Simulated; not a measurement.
Starting geometry of a relaxation: TiCl2(OSiH3) (intended: SMILES [SiH3][O][Ti]([Cl])[Cl]), reference geometry (rough xTB geometry).

```xyz
8

Ti     0.1708     0.4635     1.6696
Cl     0.1584    -0.8345     3.3422
Cl     1.2705     2.2539     1.9250
O     -0.3839     0.0073     0.1198
Si    -0.3210    -0.3914    -1.4535
H      0.3434     0.7182    -2.1591
H     -1.7032    -0.5781    -1.9128
H      0.4649    -1.6389    -1.5311
```
Charge 0, spin multiplicity 2.

What does the optimisation end at, by PBE0/def2-TZVP, unrestricted?

After 9 energy evaluations the energy has fallen by 7.85 kcal/mol and the intended bonds are there. The end point (C1): very flat minimum (lowest mode 11 cm⁻¹; its symmetry is not resolved).

Final geometry:
```xyz
8

Ti     0.3432     0.4998     1.7449
Cl    -0.1006    -0.9259     3.3756
Cl     1.1872     2.5017     2.1549
O      0.0132     0.0255     0.0645
Si    -0.2933    -0.4260    -1.4947
H      0.2370     0.6112    -2.4132
H     -1.7598    -0.5611    -1.6741
H      0.3729    -1.7251    -1.7578
```

At the end point <S²> = 0.75. The multiplicity was held at 2; other spin states were not compared, and one may lie lower. Bonds are judged by distance (1.2 times the sum of covalent radii, 1.32 for bridging hydrogen, 1.5 where pieces are held stiffly; atoms across a flat four-ring of two O, N, S or halogen bridges, and doubly bridged s-block atoms, are not joined).
